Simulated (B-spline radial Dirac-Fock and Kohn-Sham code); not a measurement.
Form factor and incoherent scattering function of Md³⁺

System: the Md³⁺ ion, [Rn] 5f10 6d2 (not the ground configuration).

Calculated with a radial B-spline solver, using Dirac-Fock densities. f₀ is the Fourier transform of the spherical electron density, S the Waller-Hartree incoherent function, and s = sin θ/λ. The electron scattering factor follows from the Mott-Bethe formula f_e = 0.023934 Å⁻¹·(Z − f₀)/s².

| s (Å⁻¹) | f₀ | S | f_e (Å) |
| --- | --- | --- | --- |
| 0 | 98.000 | 0.000 | – |
| 0.05 | 97.049 | 1.010 | 37.829 |
| 0.1 | 94.390 | 3.565 | 15.819 |
| 0.15 | 90.510 | 6.749 | 11.159 |
| 0.2 | 85.962 | 9.933 | 8.998 |
| 0.25 | 81.207 | 12.919 | 7.580 |
| 0.3 | 76.552 | 15.721 | 6.502 |
| 0.35 | 72.168 | 18.385 | 5.633 |
| 0.4 | 68.130 | 20.923 | 4.917 |
| 0.45 | 64.453 | 23.324 | 4.320 |
| 0.5 | 61.118 | 25.581 | 3.818 |
| 0.6 | 55.331 | 29.713 | 3.036 |
| 0.7 | 50.486 | 33.482 | 2.467 |
| 0.8 | 46.363 | 36.980 | 2.043 |
| 0.9 | 42.811 | 40.230 | 1.719 |
| 1 | 39.720 | 43.255 | 1.467 |
| 1.1 | 36.996 | 46.080 | 1.266 |
| 1.2 | 34.560 | 48.704 | 1.104 |
| 1.4 | 30.307 | 53.289 | 0.863 |
| 1.6 | 26.640 | 57.007 | 0.695 |
| 1.8 | 23.456 | 60.081 | 0.573 |
| 2 | 20.761 | 62.763 | 0.480 |
| 2.5 | 16.113 | 68.578 | 0.325 |
| 3 | 13.597 | 73.498 | 0.232 |
| 3.5 | 11.918 | 77.472 | 0.174 |
| 4 | 10.411 | 80.529 | 0.136 |
| 5 | 7.735 | 84.773 | 0.089 |
| 6 | 5.994 | 87.669 | 0.063 |

f₀ starts at the number of electrons, 98, and has fallen to half at s ≈ 0.74 Å⁻¹. The sum of ⟨r²⟩ over the electrons is 52.60 bohr². For an ion f_e diverges as s goes to zero, because of the net charge.
